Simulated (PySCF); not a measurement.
Structure problem from calculated spectra and properties.

Formula: C6H4ClF.

* 1H NMR: chemical shifts (computed TMS as zero) by class: 7.54 (2 H), 7.18 (2 H) ppm [GIAO B97-2/pcSseg-2]
* NMR, other nuclei: isotropic shieldings of nuclei other than C and H, by class: 296 (1 F), 715 (1 Cl) ppm [GIAO B97-2/pcSseg-2]
* Dipole: 0.22 D [B97-2/pcSseg-2]
* Rotational structure: rotational constants A, B, C: 5.723, 0.964, 0.825 GHz [PBE0-D3(BJ)/def2-TZVP]
* 13C NMR: chemical shifts (computed TMS as zero) by class: 171.3 (1 C), 141.5 (1 C), 137.3 (2 C), 122.5 (2 C) ppm [GIAO B97-2/pcSseg-2]

The electronic properties come from PySCF, for the isolated species, density fitting. Levels stand in brackets. Geometry: PBE0-D3(BJ)/def2-TZVP; no solvent, vibrations or thermal averaging. NMR classes are plain means over equivalent atoms (diastereotopic ones count apart unless rotation or inversion swaps them), as if these changed places fast.

Task: Propose a structure and show how it fits.

Result: Numbering: `[F:1][c:2]1[cH:3][cH:4][c:5]([Cl:6])[cH:7][cH:8]1`. Its formula, C6H4ClF, gives 4 degrees of unsaturation: 1 ring and 3 π bonds in the structure found (Kekulé form). 6 carbons fall into 4 classes; from least to most shielded: aromatic C–F carbon [C2] (171.3 ppm), aromatic C–Cl carbon [C5] (141.5 ppm), aromatic CH carbon [C4/C7] (137.3 ppm, 2 C), aromatic CH carbon [C3/C8] (122.5 ppm, 2 C). Hydrogen classes from least to most shielded: 2 H on 2 aromatic CH carbons, C4/C7 (7.54 ppm), 2 H on 2 aromatic CH carbons, C3/C8 (7.18 ppm). The other shieldings belong to: 296 ppm, aryl fluorine [F1]; 715 ppm, aryl chlorine [Cl6]. The optimised geometry has point group C2v and is an asymmetric top. Structure: `FC1=CC=C(Cl)C=C1`. Computed isomers that give other values at the same levels: `Fc1cccc(Cl)c1` (13C chemical shifts (computed TMS as zero) by class: 173.4 (1 C), 149.2 (1 C), 137.1 (1 C), 130.5 (1 C), 122.9 (1 C), 118.9 (1 C) ppm). The assignments are read from this structure; whether some other isomer fits the data as well wasn't checked.

Wall-clock times with 12 atoms in the input: B97-2/pcSseg-2 NMR shielding (2 runs), 25 s to 1.7 min each; PBE0-D3(BJ)/def2-TZVP geometry optimisation, 2 min. They ran on 2 threads of Intel Xeon 6975P-C or Intel Xeon at 2.5 GHz. Each time covers all that its run computed. The hosts were shared with other jobs, which can slow a run.
